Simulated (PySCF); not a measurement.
Al(H)(Me)(NH2) (CH₆AlN), SMILES [CH3][AlH][NH2]. Atoms are numbered in the order given.

```xyz
9

Al    -0.5088     0.0694     0.0000
H     -2.0793     0.2521     0.0000
C      0.3797    -1.6703     0.0000
H      0.0927    -2.2595     0.8762
H      1.4688    -1.5861     0.0000
H      0.0927    -2.2595    -0.8762
N      0.4595     1.5556     0.0000
H      1.4671     1.5951     0.0000
H      0.0773     2.4887     0.0000
```

Geometry: B3LYP-D3(BJ)/def2-TZVP. One conformer was computed; it need not be the lowest.

Computed with HF/def2-TZVPD (PySCF).

ESP charges are fitted to the potential on shells at 1.4 to 2.0 van der Waals radii. Atomic charges (e):

```tsv
atom	meta-Löwdin	ESP fit	IAO
Al1	0.87	1.23	1.08
H2	-0.20	-0.37	-0.27
C3	-0.64	-0.85	-0.80
H4	0.11	0.15	0.13
H5	0.10	0.19	0.13
H6	0.11	0.15	0.13
N7	-0.79	-1.36	-0.94
H8	0.22	0.43	0.26
H9	0.22	0.43	0.26
```
